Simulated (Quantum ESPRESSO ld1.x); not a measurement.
All-electron atom: Re3+ in [Xe] 4f14 5d4. Method: scalar-relativistic Kohn-Sham, LDA (Slater exchange, Perdew-Zunger correlation), spin-polarised, spherical densities, point nucleus; open shells are filled with parallel spins first; computed with ld1.x of Quantum ESPRESSO 7.5.

Radial electron density D(r) = 4 pi r^2 rho(r):

| r (bohr) | D(r) (e/bohr) | spin D(r) |
|---|---|---|
| 0.000779 | 5.576 | -0.0000572 |
| 0.001056 | 8.892 | -0.0000908 |
| 0.001431 | 13.97 | -0.000142 |
| 0.001939 | 21.51 | -0.000217 |
| 0.002628 | 32.22 | -0.000321 |
| 0.003562 | 46.52 | -0.000457 |
| 0.004827 | 63.90 | -0.000618 |
| 0.006542 | 82.15 | -0.000788 |
| 0.008938 | 97.18 | -0.000955 |
| 0.01211 | 102.9 | -0.00113 |
| 0.01642 | 98.25 | -0.00137 |
| 0.02225 | 91.41 | -0.00131 |
| 0.03015 | 98.04 | 0.00178 |
| 0.04086 | 122.3 | 0.0178 |
| 0.05538 | 138.6 | 0.0675 |
| 0.07506 | 122.7 | 0.165 |
| 0.1017 | 106.8 | 0.256 |
| 0.1379 | 123.4 | 0.196 |
| 0.1868 | 114.8 | -0.00360 |
| 0.2532 | 71.93 | 0.0674 |
| 0.3432 | 72.40 | 0.459 |
| 0.4651 | 74.11 | 0.317 |
| 0.6303 | 41.96 | -0.0470 |
| 0.8543 | 21.72 | 0.926 |
| 1.167 | 13.92 | 2.63 |
| 1.582 | 6.667 | 2.77 |
| 2.144 | 2.103 | 1.49 |
| 2.905 | 0.4291 | 0.392 |
| 3.937 | 0.04280 | 0.0422 |
| 5.336 | 0.001380 | 0.00138 |

D(r) has 4 maxima, at r = 0.0121, 0.0558, 0.154, 0.409 bohr, and minima at 0.0233, 0.100, 0.290 bohr, inside which lie 1.89, 11.06, 29.98 electrons.

Timing: the calculation behind this took 0.8 s (wall time) on one thread (processor not recorded).
